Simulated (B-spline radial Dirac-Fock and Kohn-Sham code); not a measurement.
Elastic and transport cross sections of nobelium for electrons

Calculated with a radial atomic solver, using relativistic (Dirac) partial waves in the static field of the Dirac-Fock atom with Furness-McCarthy exchange, without polarisation or absorption potentials. σ_tr1 and σ_tr2 weight the cross section with 1 − P₁ and 1 − P₂ of cos θ; "backward" is the share scattered beyond 90°.

| energy (eV) | σ (a₀²) | σ_tr1 (a₀²) | σ_tr2 (a₀²) | σ/σ_tr1 | backward (%) |
| --- | --- | --- | --- | --- | --- |
| 7100 | 4.55 | 0.349 | 0.462 | 13.0 | 2.6 |
| 7970 | 4.29 | 0.300 | 0.409 | 14.3 | 2.3 |
| 10000 | 3.81 | 0.221 | 0.319 | 17.3 | 1.8 |
| 11500 | 3.54 | 0.182 | 0.273 | 19.4 | 1.5 |
| 12800 | 3.34 | 0.157 | 0.241 | 21.3 | 1.4 |
| 17000 | 2.87 | 0.106 | 0.171 | 27.1 | 1.0 |
| 18300 | ? | ? | ? | ? | ? |
| 20000 | 2.62 | 0.0839 | 0.140 | 31.2 | 0.87 |
| 21100 | 2.54 | 0.0777 | 0.131 | 32.7 | 0.83 |
| 22500 | 2.45 | 0.0709 | 0.121 | 34.6 | 0.78 |
| 24200 | 2.35 | 0.0639 | 0.110 | 36.8 | 0.72 |
| 28200 | 2.16 | 0.0512 | 0.0901 | 42.1 | 0.62 |
| 30000 | 2.08 | 0.0469 | 0.0831 | 44.4 | 0.58 |
| 36600 | 1.86 | 0.0351 | 0.0639 | 52.9 | 0.48 |
| 50000 | 1.55 | 0.0223 | 0.0421 | 69.7 | 0.35 |
| 50200 | 1.55 | 0.0221 | 0.0419 | 69.9 | 0.35 |
| 56800 | 1.44 | 0.0185 | 0.0354 | 78.0 | 0.30 |
| 72000 | 1.26 | 0.0131 | 0.0257 | 96.4 | 0.23 |
| 82300 | 1.17 | 0.0107 | 0.0214 | 109 | 0.20 |
| 100000 | 1.05 | 0.00807 | 0.0164 | 130 | 0.16 |
| 150000 | 0.846 | 0.00446 | 0.00941 | 190 | 0.10 |
| 157000 | 0.827 | 0.00418 | 0.00884 | 198 | 0.096 |
| 200000 | 0.736 | 0.00294 | 0.00635 | 250 | 0.071 |
| 300000 | 0.619 | 0.00163 | 0.00365 | 379 | 0.042 |

Question: Fill in the row for 18.3 keV.

Answer: σ = 2.75 a₀², σ_tr1 = 0.0952 a₀², σ_tr2 = 0.156 a₀², σ/σ_tr1 = 28.9, backward 0.95 %. The ratio σ/σ_tr1 is roughly the number of elastic collisions that randomise the direction.
